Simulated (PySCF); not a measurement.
## Telling isomers of C₈H₁₆ apart by NMR

Non-relativistic Hamiltonian, fast rotation and ring inversion assumed for equivalent nuclei, one conformer, gas phase. GFN2-xTB structure; NMR shieldings at PBE0/pcSseg-1/GIAO; PySCF 2.14.0 with density-fitted response routines.

Shifts are taken against calculated references (same method and geometry level): 1H (σref 31.72) and 13C (σref 186.93) against TMS. Where no couplings were computed, multiplicities follow the n + 1 count of equivalent neighbours, and m marks all less simple cases (inequivalent or close neighbours, rings, F or P nearby). Shifts are as computed. Against solution values, carbons near 30 ppm lie about +3 ppm off and those near 130 ppm about +5 ppm. Of 1211 compounds with measured shifts, 218 miss one by over three times the rms of a fit or turn the order of signals round; such compounds aren't used in these exercises.

(1) Tabulate the signals of `C[C@@H]1CCC[C@H](C)C1`, `C[C@@H]1CCCC[C@H]1C` and their relative energies.

(2) What is the quickest way to tell C[C@@H]1CCC[C@H](C)C1 from C[C@@H]1CCCC[C@H]1C?

Results:

(1) 
```tsv
SMILES	carbon types	δC	δH	E rel. (kcal/mol)
C[C@@H]1CCC[C@H](C)C1	2×CH 4×CH2 2×CH3	47.4, 38.6, 36.8, 30.6, 25.5	1.82 (m, 1H), 1.66 (m, 2H), 1.63 (m, 1H), 1.30 (m, 1H), 1.21 (m, 2H), 0.96 (d, 6H), 0.71 (m, 2H), 0.44 (m, 1H)	0.0
C[C@@H]1CCCC[C@H]1C	2×CH 4×CH2 2×CH3	42.9, 39.7, 31.2, 22.8	1.78 (m, 2H), 1.63 (m, 2H), 1.27 (m, 2H), 0.97 (d, 6H), 0.93 (m, 2H), 0.74 (m, 2H)	1.2
```

Energies are electronic energies at PBE0/pcSseg-1 on these geometries, without zero-point or thermal terms, each for the one conformer computed, which needn't be the lowest.

(2) Count the carbon signals: 5 against 4. The first has an sp3 CH2 in a ring at 47.4 ppm, the second an sp3 CH in a ring at 42.9 ppm.

Of two timed runs behind this (PBE0/pcSseg-1 NMR shielding; inputs of 24 atoms), the shorter took 31 s of wall time and the longer 38 s, on one thread (processor not recorded).
